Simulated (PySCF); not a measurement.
# Structure and isotropic susceptibility

Computed with GIAO KT3/pcSseg-1 magnetisability, rotational g tensor and spin-rotation constants, non-relativistic, gas phase (PySCF 2.14.0). Geometry: GFN2-xTB.

Each molecule in one low-energy conformer.

The calculation is non-relativistic, which matters for the atoms heavier than Zn.

Question: Order by isotropic susceptibility, lowest first.
A. O=C(Cl)c1sccc1Br
B. Cc1ccsc1C(=O)Cl
C. O=C(Cl)c1sccc1[SiH3]
D. COc1ccsc1C(=O)Cl
E. O=C(Cl)c1sccc1F

Answer: A (-100), C (-93), D (-91), B (-87), E (-79).

All values:
```tsv
molecule	change	χ, cgs (10⁻⁶ cm³/mol)	magnetisability anisotropy (10⁻³⁰ J/T²)
O=C(Cl)c1sccc1Br	H replaced by Br	-100.3	649
O=C(Cl)c1sccc1[SiH3]	H replaced by SiH3	-92.9	828
O=C(Cl)c1sccc1F	H replaced by F	-79.1	589
COc1ccsc1C(=O)Cl	H replaced by OCH3	-91.3	602
Cc1ccsc1C(=O)Cl	H replaced by CH3	-87.0	708
```

Time and hardware: 5 timed runs behind this (inputs of 11 to 15 atoms) needed 50 s to 1.7 min of wall time each (median 61 s), on one thread of various AMD EPYC and Arm Neoverse processors. The hosts were shared, so the times are rough.
